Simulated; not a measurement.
Reactions of C₂H₉AsSi (`CC[AsH][SiH3]`).

Program: an electronic-structure code. Geometries: PBE0-D4/def2-TZVP. ΔE: electronic, gas phase. CBS: MP2 limit from def2 TZ/QZ plus the TZ coupled-cluster correction, frozen cores. This one scheme is used for every species. DFT in def2-TZVPP. B3LYP here is the variant with VWN-RPA as its local correlation; programs differ in this. For As, Br, Se outer-core shells are correlated without core-valence functions, which leaves a few kJ/mol of doubt a bond. Scalar relativity is left out up to krypton. One conformer a species, not always the lowest.

| reaction | PBE-D4 (eV) | B3LYP-D4 (eV) |
| --- | --- | --- |
| `CC[AsH][SiH3]` + `B[SeH]` → `B[Se]CC` + `[SiH3][AsH2]` | -0.01 | 0.01 |
| `CC[AsH][SiH3]` + `N#CO` → `CCOC#N` + `[SiH3][AsH2]` | 0.28 | 0.23 |
| `CC[AsH][SiH3]` + `O=CO` → `COC=O` + `C[AsH][SiH3]` | 0.39 | 0.34 |
| `CC[AsH][SiH3]` + `[NH2][Al]([F])[Br]` → `C[NH][Al]([F])[Br]` + `C[AsH][SiH3]` | 0.38 | 0.37 |

(1) Give the CCSD(T)/CBS values in the same order. (Best estimate.)

Largest T1 diagnostic: 0.016, for `O=CO`.

Results:

(1) Computed: 0.02, 0.30, 0.41, 0.44 eV.

Wall-clock times of runs on species here (4 to 13 atoms): PBE-D4/def2-TZVPP single point (11 runs), 1.1 to 2.8 s each; PBE0-D4/def2-TZVP vibrational analysis (10 runs), 22 s to 3.4 min each. They ran on 2 to 4 threads of various AMD EPYC and Arm Neoverse processors (where recorded). Some hosts were shared, so the times are rough. The program was a development build.
